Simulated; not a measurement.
Computed with an electronic-structure code on PBE0-D4/def2-TZVP structures; ΔE is electronic, products minus reactants. CCSD(T)/CBS adds triple-zeta CCSD(T) − MP2 to the extrapolated MP2 energy (def2 sets, frozen cores). This one scheme is used for every species. Functionals use def2-TZVPP. B3LYP here is the variant with VWN-RPA as its local correlation; programs differ in this. For Se outer-core shells are correlated without core-valence functions, which leaves a few kJ/mol of doubt a bond. Scalar relativity is left out up to krypton. Each species was taken in one conformer, which may not be the lowest.

Reaction (ligand exchange at the Si–O bond): `FB(F)O[SiH3]` + `N=C[SeH]` → `[SiH3]/N=C\[SeH]` + `OB(F)F`

`FB(F)O[SiH3]`:

```xyz
8

F    -2.651   -0.424    0.624
B    -1.368   -0.609    0.378
F    -0.900   -1.849    0.459
O    -0.580    0.427    0.061
Si    1.034    0.572   -0.302
H     1.347   -0.232   -1.508
H     1.274    2.008   -0.560
H     1.846    0.107    0.848
```

`N=C[SeH]`:

Z-matrix (Å, degrees):
```
C
Se 1 1.903
N 1 1.257 2 119.6
H 1 1.094 2 114.0 3 180.0
H 2 1.468 1 94.0 3 -180.0
H 3 1.018 1 111.3 2 -180.0
```

`[SiH3]/N=C\[SeH]`:

Cartesian coordinates in Å:
```
Si -0.881 1.020 -0.867
N 0.367 0.787 0.310
C 0.857 -0.244 0.811
Se 0.363 -2.077 0.426
H -1.944 1.840 -0.237
H -0.287 1.752 -2.012
H -1.475 -0.258 -1.359
H 1.656 -0.197 1.557
H 1.344 -2.623 1.371
```

`OB(F)F`:

```xyz
5

O     0.801   -0.580   -0.234
B    -0.328    0.009    0.199
F    -1.139   -0.652    0.999
F    -0.661    1.245   -0.153
H     1.327   -0.022   -0.811
```

```tsv
level	ΔE (kJ/mol)	difference from CCSD(T)/CBS
PBE-D4	27.4	-14.2
PBE0-D4	34.1	-7.5
B3LYP-D4	37.8	-3.8
ωB97X-V	45.2	3.6
B2PLYP	41.7	0.1
PBE	30.2	-11.4
r2SCAN	35.6	-6.0
PBE0	36.6	-5.0
B3LYP	42.6	1.0
HF/def2-TZVPP	60.3	18.7
MP2/def2-TZVPP	38.6	-3.0
SCS-MP2/def2-TZVPP	44.3	2.7
CCSD(T)/def2-TZVPP	42.6	1.0
MP2/def2-QZVPP	38.4	-3.2
SCS-MP2/def2-QZVPP	44.1	2.5
MP2/CBS(def2)	37.6	-4.0
CCSD(T)/CBS	41.6	0
```

Largest T1 diagnostic among the species: 0.013.

The D4 term adds −4.8 kJ/mol with B3LYP and −2.5 kJ/mol with PBE0; it sums over pairs of atoms, weighted by their polarisabilities, and B3LYP, whose exchange is more repulsive, gets the larger term. In def2-TZVPP, CCSD(T) changes the Hartree–Fock value by −17.7 kJ/mol (the triples alone add −4.4 kJ/mol) and MP2 changes it by −21.7 kJ/mol.

CCSD(T)/CBS has its own doubt, a few kJ/mol and more with outer-core shells, so smaller differences from it don't rank the levels.

Wall-clock times of runs on species here (5 to 9 atoms): PBE-D4/def2-TZVPP single point (4 runs), 0.8 to 2.5 s each on 2 to 4 threads; B3LYP-D4/def2-TZVPP single point (4 runs), 1.1 to 4.8 s each on 2 to 4 threads; wB97X-V/def2-TZVPP single point (4 runs), 1.9 to 8.5 s each on 2 to 4 threads; CCSD(T)/def2-TZVPP single point (4 runs), 7 s to 2.2 min each on 2 to 4 threads; PBE0-D4/def2-TZVP vibrational analysis (3 runs), 20 to 67 s each on 2 to 4 threads; CCSD(T)/def2-QZVPP single point, 68 s on 4 threads. They ran on various Arm Neoverse and Intel Xeon processors (where recorded). Some hosts were shared with other jobs. The program was a development build.
